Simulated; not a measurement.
The gradient vanishes at this geometry of WH6 (point group C2).

```xyz
7

W      0.0000     0.1624    -0.1624
H      0.4764     0.1669     1.4530
H      1.0448    -0.3434    -1.4437
H      1.5565    -0.4441     0.1466
H     -1.0448     1.4437     0.3434
H     -1.5565    -0.1466     0.4441
H     -0.4764    -1.4530    -0.1669
```
Charge 0, spin multiplicity 1.

Problem. Minimum or saddle, according to MP2/def2-TZVP with def2 ECPs, restricted, no frozen orbitals as run?

Solution. Saddle of order 2, 719i, 152i cm⁻¹. Harmonic wavenumbers (cm⁻¹): 719i, 152i, 227, 317, 683, 767, 999, 1003, 1024, 1958, 2020, 2063 (the lowest ones). The lowest imaginary mode moves mainly H4, H6, H7, H2, H5. Stepping along the imaginary modes and relaxing lowers the energy by 128.5 kJ/mol: the bonds are kept, in a shape that is six-coordinate with largest angles of 119° and 119° (that point against this one: H–W 1.67/1.73 against 1.68/1.70/1.73 Å; sorted bond angles differing by up to 32°), and the point group is then C5v (minimum). Another start of this set ends 3.18 kJ/mol lower than the final point (six-coordinate with largest angles of 118° and 118°; that end against this one: sorted bond angles differing by up to 48°; C3v). Spin–orbit coupling is left out, which matters for heavy atoms.
